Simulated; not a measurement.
Results of a calculation; reference values are marked as such.
Rb2.75+, 34.25 electrons, occupied as [Ar] 3d10 4s2 4p(up 2.25, down 2) (fractional occupations, a model configuration). Code: a radial shooting solver on a logarithmic mesh with Libxc functionals. Model: scalar-relativistic Kohn-Sham, LDA (Slater exchange, Perdew-Wang correlation), spin-polarised, spherical densities, point nucleus.

Normalised radial functions P(r) = r R(r), r in bohr:

| r | 3p down | 4s up | 4p down |
|---|---|---|---|
| 0.005747 | 0.0195 | 0.1080 | 0.0068 |
| 0.007483 | 0.0314 | 0.1297 | 0.0109 |
| 0.009666 | 0.0494 | 0.1515 | 0.0171 |
| 0.01259 | 0.0780 | 0.1722 | 0.0270 |
| 0.01639 | 0.1215 | 0.1867 | 0.0420 |
| 0.02134 | 0.1856 | 0.1887 | 0.0641 |
| 0.02757 | 0.2727 | 0.1707 | 0.0942 |
| 0.0359 | 0.3916 | 0.1230 | 0.1351 |
| 0.04674 | 0.5357 | 0.0395 | 0.1845 |
| 0.06086 | 0.6861 | -0.0767 | 0.2354 |
| 0.07862 | 0.7979 | -0.2014 | 0.2718 |
| 0.1024 | 0.8113 | -0.3002 | 0.2722 |
| 0.1333 | 0.6412 | -0.3091 | 0.2063 |
| 0.1736 | 0.2347 | -0.1779 | 0.0569 |
| 0.2242 | -0.3517 | 0.0758 | -0.1503 |
| 0.292 | -0.9943 | 0.3661 | -0.3572 |
| 0.3802 | -1.4306 | 0.5073 | -0.4453 |
| 0.4911 | -1.4826 | 0.3616 | -0.3284 |
| 0.6395 | -1.1740 | -0.0695 | 0.0030 |
| 0.8327 | -0.7049 | -0.5899 | 0.4341 |
| 1.084 | -0.3105 | -0.9294 | 0.7807 |
| 1.401 | -0.0987 | -0.9359 | 0.8919 |
| 1.824 | -0.0194 | -0.6704 | 0.7509 |
| 2.375 | -0.0021 | -0.3385 | 0.4667 |
| 3.092 | -0.0001 | -0.1141 | 0.2055 |
| 3.994 | 0.0000 | -0.0248 | 0.0621 |
| 5.201 | 0.0000 | -0.0028 | 0.0108 |

3p down: eigenvalue -256.11 eV, 1 radial node at r = 0.194 bohr, <r> = 0.519 bohr, 90 % of the charge inside 0.790 bohr. 4s up: eigenvalue -60.842 eV, 3 radial nodes at r = 0.0515, 0.209, 0.617 bohr, <r> = 1.40 bohr, 90 % of the charge inside 2.04 bohr. 4p down: eigenvalue -43.477 eV, 2 radial nodes at r = 0.187, 0.638 bohr, <r> = 1.59 bohr, 90 % of the charge inside 2.35 bohr.

Cost: the run behind this took 0.22 s of wall time on one thread (processor not recorded).
